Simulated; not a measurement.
Born–Oppenheimer molecular dynamics of ClF2H5O2Si (11 atoms, charge 0, multiplicity 1). It starts at the highest image of a converged band. Of that band: Beside the main top the profile has a ripple of under 15 meV (maxima at images 2, 4), which may be a very shallow well or noise. A vibrational analysis at the climbing image gives one clearly imaginary mode, 168i cm⁻¹: a first-order saddle point.

All numbers below come from an electronic-structure code, UKS BHLYP/def2-SVP.

```
ensemble                      : NVE (velocity Verlet)
time step                     : 0.5 fs
steps asked                   : 200
starting velocities drawn for : 100 K
seed                          : 8317
```

Frames 1 fs apart, positions in Å, forces in eV/Å.

Velocities at 0 fs (Å/ps):

```
Si 1.31 -2.78 1.76
Cl 0.53 0.28 0.55
F 0.06 1.18 -2.24
F -0.39 0.34 -0.05
H -0.33 -2.28 -4.83
H -14.74 3.25 -1.34
O 0.82 4.38 0.14
H 21.04 -4.69 13.99
O -4.08 -1.62 -2.22
H -5.97 5.01 -0.99
H 2.92 -6.18 1.22
```

```xyz
11
Properties=species:S:1:pos:R:3:forces:R:3 time_fs=0 energy_less_start_eV=0.000 T=100
Si -0.987 0.839 -0.623 0.01 0.01 0.00
Cl -1.013 -1.620 -0.505 0.00 0.00 0.00
F -0.581 0.669 -2.163 -0.01 0.00 0.00
F -0.895 2.478 -0.548 0.00 -0.01 0.00
H -2.357 0.679 -0.170 0.00 0.00 0.00
H 1.135 -0.395 0.637 0.00 0.01 0.00
O 0.383 0.705 0.421 0.00 0.00 0.00
H 0.686 -1.789 0.141 0.00 0.00 0.00
O 1.494 -1.409 0.667 0.00 0.00 0.01
H 0.730 1.586 0.579 0.00 0.00 0.01
H 1.405 -1.742 1.564 0.00 0.00 0.00
11
Properties=species:S:1:pos:R:3:forces:R:3 time_fs=1 energy_less_start_eV=0.009 T=93
Si -0.986 0.836 -0.622 -0.07 0.01 -0.20
Cl -1.012 -1.620 -0.504 -0.07 0.06 -0.02
F -0.581 0.670 -2.166 -0.01 0.01 0.11
F -0.896 2.478 -0.548 0.01 -0.08 0.02
H -2.357 0.677 -0.174 -0.01 0.01 0.02
H 1.120 -0.392 0.635 0.02 0.05 -0.01
O 0.384 0.709 0.421 0.01 -0.18 0.02
H 0.706 -1.794 0.155 -0.43 -0.26 -0.35
O 1.490 -1.411 0.665 0.45 0.22 0.55
H 0.724 1.591 0.579 0.07 0.09 0.04
H 1.408 -1.748 1.565 0.03 0.08 -0.18
11
Properties=species:S:1:pos:R:3:forces:R:3 time_fs=2 energy_less_start_eV=0.028 T=76
Si -0.985 0.833 -0.620 -0.14 0.02 -0.39
Cl -1.012 -1.620 -0.504 -0.12 0.10 -0.03
F -0.581 0.671 -2.168 -0.02 0.02 0.21
F -0.896 2.478 -0.548 0.02 -0.15 0.03
H -2.358 0.675 -0.179 -0.01 0.03 0.04
H 1.105 -0.388 0.634 0.05 0.07 -0.01
O 0.385 0.714 0.421 0.04 -0.31 0.05
H 0.723 -1.802 0.165 -0.83 -0.49 -0.66
O 1.486 -1.413 0.663 0.86 0.47 0.97
H 0.719 1.597 0.578 0.12 0.12 0.05
H 1.411 -1.753 1.565 0.05 0.13 -0.26
11
Properties=species:S:1:pos:R:3:forces:R:3 time_fs=3 energy_less_start_eV=0.041 T=65
Si -0.984 0.830 -0.618 -0.19 0.07 -0.55
Cl -1.011 -1.619 -0.503 -0.15 0.13 -0.05
F -0.581 0.673 -2.170 -0.03 0.02 0.30
F -0.896 2.478 -0.548 0.02 -0.21 0.04
H -2.358 0.673 -0.183 -0.01 0.03 0.06
H 1.091 -0.383 0.632 0.08 0.04 -0.02
O 0.386 0.718 0.421 0.07 -0.35 0.09
H 0.731 -1.814 0.169 -0.97 -0.55 -0.78
O 1.483 -1.414 0.662 1.00 0.63 1.05
H 0.715 1.604 0.578 0.13 0.07 0.05
H 1.415 -1.757 1.562 0.06 0.12 -0.20
11
Properties=species:S:1:pos:R:3:forces:R:3 time_fs=4 energy_less_start_eV=0.039 T=67
Si -0.982 0.828 -0.617 -0.23 0.14 -0.69
Cl -1.011 -1.619 -0.503 -0.16 0.13 -0.06
F -0.581 0.674 -2.172 -0.04 0.01 0.39
F -0.897 2.479 -0.548 0.02 -0.28 0.05
H -2.359 0.671 -0.187 -0.01 0.03 0.07
H 1.078 -0.379 0.631 0.13 -0.03 -0.01
O 0.387 0.722 0.422 0.11 -0.31 0.12
H 0.731 -1.831 0.166 -0.74 -0.35 -0.62
O 1.480 -1.415 0.661 0.77 0.62 0.73
H 0.712 1.612 0.578 0.11 -0.05 0.04
H 1.419 -1.760 1.557 0.05 0.07 -0.02
11
Properties=species:S:1:pos:R:3:forces:R:3 time_fs=5 energy_less_start_eV=0.036 T=69
Si -0.981 0.825 -0.616 -0.25 0.25 -0.79
Cl -1.010 -1.619 -0.502 -0.16 0.11 -0.07
F -0.581 0.675 -2.174 -0.05 0.00 0.46
F -0.897 2.479 -0.548 0.01 -0.33 0.06
H -2.360 0.670 -0.190 0.00 0.03 0.08
H 1.066 -0.374 0.629 0.19 -0.12 0.00
O 0.388 0.725 0.422 0.12 -0.26 0.14
H 0.723 -1.851 0.157 -0.29 0.01 -0.29
O 1.478 -1.415 0.661 0.30 0.47 0.21
H 0.710 1.619 0.579 0.08 -0.17 0.02
H 1.424 -1.762 1.552 0.04 0.01 0.19
11
Properties=species:S:1:pos:R:3:forces:R:3 time_fs=6 energy_less_start_eV=0.047 T=60
Si -0.980 0.822 -0.615 -0.25 0.36 -0.86
Cl -1.010 -1.618 -0.502 -0.15 0.08 -0.08
F -0.581 0.676 -2.175 -0.06 -0.02 0.52
F -0.897 2.478 -0.548 0.01 -0.39 0.06
H -2.360 0.669 -0.192 0.02 0.02 0.08
H 1.056 -0.371 0.627 0.25 -0.22 0.02
O 0.389 0.729 0.422 0.11 -0.24 0.14
H 0.713 -1.872 0.145 0.16 0.40 0.07
O 1.476 -1.415 0.661 -0.17 0.26 -0.26
H 0.709 1.624 0.580 0.07 -0.23 0.01
H 1.429 -1.764 1.548 0.02 -0.03 0.31
11
Properties=species:S:1:pos:R:3:forces:R:3 time_fs=7 energy_less_start_eV=0.067 T=43
Si -0.979 0.820 -0.615 -0.25 0.47 -0.89
Cl -1.010 -1.618 -0.501 -0.14 0.05 -0.09
F -0.581 0.677 -2.176 -0.07 -0.04 0.56
F -0.898 2.478 -0.548 0.00 -0.43 0.06
H -2.361 0.668 -0.193 0.03 0.01 0.08
H 1.048 -0.369 0.626 0.30 -0.28 0.04
O 0.390 0.732 0.423 0.07 -0.31 0.12
H 0.704 -1.888 0.134 0.47 0.70 0.34
O 1.474 -1.415 0.660 -0.49 0.05 -0.49
H 0.709 1.628 0.581 0.07 -0.22 0.01
H 1.434 -1.767 1.548 0.01 -0.02 0.27
11
Properties=species:S:1:pos:R:3:forces:R:3 time_fs=8 energy_less_start_eV=0.083 T=29
Si -0.978 0.817 -0.614 -0.24 0.57 -0.90
Cl -1.009 -1.617 -0.501 -0.13 0.04 -0.10
F -0.581 0.679 -2.177 -0.07 -0.05 0.58
F -0.898 2.477 -0.548 -0.01 -0.46 0.06
H -2.361 0.667 -0.194 0.04 0.00 0.08
H 1.043 -0.371 0.624 0.34 -0.30 0.07
O 0.391 0.735 0.423 0.00 -0.44 0.08
H 0.700 -1.898 0.126 0.60 0.84 0.49
O 1.471 -1.415 0.660 -0.63 -0.12 -0.47
H 0.709 1.629 0.582 0.10 -0.13 0.01
H 1.440 -1.770 1.550 0.00 0.05 0.10
11
Properties=species:S:1:pos:R:3:forces:R:3 time_fs=9 energy_less_start_eV=0.086 T=27
Si -0.978 0.815 -0.614 -0.23 0.65 -0.87
Cl -1.009 -1.617 -0.501 -0.13 0.04 -0.11
F -0.581 0.680 -2.178 -0.07 -0.07 0.58
F -0.898 2.477 -0.548 -0.03 -0.47 0.05
H -2.361 0.667 -0.194 0.05 0.00 0.07
H 1.041 -0.375 0.624 0.34 -0.27 0.09
O 0.392 0.738 0.424 -0.05 -0.61 0.05
H 0.701 -1.900 0.122 0.58 0.82 0.51
O 1.468 -1.415 0.659 -0.57 -0.21 -0.28
H 0.710 1.629 0.583 0.13 -0.01 0.03
H 1.445 -1.772 1.553 -0.02 0.13 -0.12
11
Properties=species:S:1:pos:R:3:forces:R:3 time_fs=10 energy_less_start_eV=0.077 T=34
Si -0.977 0.813 -0.615 -0.22 0.70 -0.81
Cl -1.009 -1.616 -0.500 -0.15 0.05 -0.12
F -0.581 0.681 -2.178 -0.06 -0.08 0.56
F -0.899 2.475 -0.548 -0.04 -0.47 0.04
H -2.360 0.666 -0.193 0.05 0.00 0.07
H 1.042 -0.382 0.624 0.32 -0.17 0.10
O 0.393 0.741 0.425 -0.08 -0.74 0.03
H 0.708 -1.894 0.124 0.39 0.65 0.40
O 1.465 -1.415 0.658 -0.31 -0.18 -0.03
H 0.713 1.629 0.585 0.13 0.08 0.03
H 1.450 -1.773 1.555 -0.04 0.17 -0.27
11
Properties=species:S:1:pos:R:3:forces:R:3 time_fs=11 energy_less_start_eV=0.066 T=44
Si -0.976 0.812 -0.615 -0.21 0.73 -0.73
Cl -1.009 -1.616 -0.500 -0.16 0.08 -0.13
F -0.582 0.682 -2.179 -0.05 -0.10 0.52
F -0.899 2.474 -0.547 -0.05 -0.46 0.03
H -2.359 0.665 -0.192 0.05 0.00 0.07
H 1.047 -0.391 0.625 0.27 -0.03 0.11
O 0.394 0.743 0.425 -0.07 -0.79 0.02
H 0.719 -1.882 0.129 0.04 0.33 0.17
O 1.462 -1.416 0.657 0.13 0.00 0.21
H 0.717 1.630 0.586 0.11 0.09 0.01
H 1.455 -1.772 1.555 -0.07 0.15 -0.27
```

Of the whole run (100 fs, mean temperature of the second half 82 K): The conserved energy stayed within 0.051 meV per atom of its start (net change 0.016 meV per atom), so the integration is sound. A run of 0.1 ps of so small a system gives no equilibrium averages. The orbitals were unrestricted but ended closed-shell.

Run time: 16 min on 4 threads of Arm Neoverse N1, on a shared host, peak memory 0.41 GiB.
